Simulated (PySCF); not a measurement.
Fill in the blanks.

Species: C₅H₉NO.
SMILES: `CN(C)/C=C/C=O`

Conformer (atom-mapped SMILES and torsion angles): `[CH3:1][N:2]([CH3:3])/[CH:4]=[CH:5]/[CH:6]=[O:7]`: C1–N2–C4–C5 -2°, C4–C5–C6–O7 0°.

| property | level | value |
| --- | --- | --- |
| rotational constants A, B, C of the GFN2-xTB geometry | GFN2-xTB | ? |
| dipole moment | PBE0/def2-SVPD | 6.03 D |
| HOMO energy | PBE0/def2-SVPD | -6.18 eV |
| LUMO energy | PBE0/def2-SVPD | -0.89 eV |
| lowest singlet excitation | TDDFT PBE0/def2-SVPD | 3.90 eV (318 nm, f = 0.000) |
| strongest line among the 8 lowest singlet transitions | TDDFT PBE0/def2-SVPD | ? |
| lowest triplet excitation (Tamm–Dancoff) | TDA PBE0/def2-SVPD | ? |
| static isotropic polarisability | PBE0/def2-SVPD | ? |
| electronic spatial extent ⟨r²⟩ about the centre of nuclear charge | PBE0/def2-SVPD | 1025 bohr² |

Electronic properties: PySCF, gas phase, density fitting.

(1) The lowest triplet excitation (Tamm–Dancoff)?

(2) What is the static isotropic polarisability?

(3) Give the strongest line among the 8 lowest singlet transitions.

(4) Give the rotational constants A, B, C of the GFN2-xTB geometry.

Results:

(1) 3.04 eV.

(2) 81.8 au.

(3) S2 at 4.84 eV (256 nm, f = 0.495).

(4) 6.428, 1.347, 1.130 GHz.

The principal polarisabilities are 52.0, 73.8 and 119.6 au; their mean is the isotropic value. The polarisability is 12.13 Å³ as a volume (1 au = 0.148185 Å³), or 1.52 au for each of the 54 electrons. The dipole equals about 20.1 × 10⁻³⁰ C·m (1 D = 3.33564 × 10⁻³⁰ C·m). With B = h/(8π²I), that is 505.379 GHz u Å² over I, the principal moments of inertia are 78.6, 375.2 and 447.1 u Å² (most abundant isotopes); the inertial defect Ic − Ia − Ib is -6.7 u Å² (zero for a rigid planar frame, negative otherwise). The vertical singlet–triplet gap S1 − T1 is 0.86 eV (TDDFT singlet less Tamm–Dancoff triplet; S1: HOMO−1→LUMO, weight 0.96; T1: HOMO→LUMO, weight 0.98). The 8 singlets span 3.90 to 6.84 eV, and their oscillator strengths add up to 0.59.

One conformer stands for the species.

The TDDFT PBE0/def2-SVPD run behind this (16 atoms in its input) took 34 s of wall time on one thread (processor not recorded).
